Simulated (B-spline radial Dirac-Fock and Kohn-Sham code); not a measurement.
## Radiative decay of the 3d3/2 hole in Cm⁶⁺

System: Cm⁶⁺, configuration [Rn] 5f4, inside a Watson sphere of charge -6 and radius 1.8 Å (a model of the Madelung potential; inside it an electron's potential energy is raised by 48.0 eV).

Input of the calculation (task.json; shells as n, l, electrons):

```json
{"items": [{
  "Z": 96,
  "q": 6,
  "cfg": [[1, 0, 2], [2, 0, 2], [2, 1, 6], [3, 0, 2], [3, 1, 6], [3, 2, 10], [4, 0, 2], [4, 1, 6], [4, 2, 10], [4, 3, 14], [5, 0, 2], [5, 1, 6], [5, 2, 10], [5, 3, 4], [6, 0, 2], [6, 1, 6]],
  "A": 247,
  "rrms": 5.8153,
  "watson": [-6, 1.8],
  "do": ["binding", "quiet", "decay"],
  "holes": ["K", "L1", "L2", "L3", "M1", "M2", "M3", "M4", "M5", "N1", "N2", "N3", "N4", "N5", "N6", "N7"]
}]}
```

Command: `python xray_run.py task.json out`

Model: a relativistic independent-particle model: LDA orbitals of the hole state, radiative multipoles to third order, Auger rates from the Coulomb interaction with a continuum orbital, Dirac-Fock energies. Program: a B-spline atomic structure program.

```tsv
line	multipole	energy (eV)	width (meV)	share (%)
Mζ2	E1	2718.4	9.46	3.97
M4-N3	E1	3014.1	0.782	0.328
Mβ	E1	3739.4	217	91.1
M4-O2	E1	3915.2	2.28	0.959
M4-O3	E1	3988.5	0.192	0.0805
M4-P2	E1	4211.5	0.488	0.205
M4-O6	E1	4234.0	7.83	3.29
```

The listed lines hold 99.9 % of the radiative rate. The radiative width is 0.238 eV in the length form and 0.240 eV in the velocity form; the two differ because the transition energies are not eigenvalue differences of the potential that gave the orbitals.
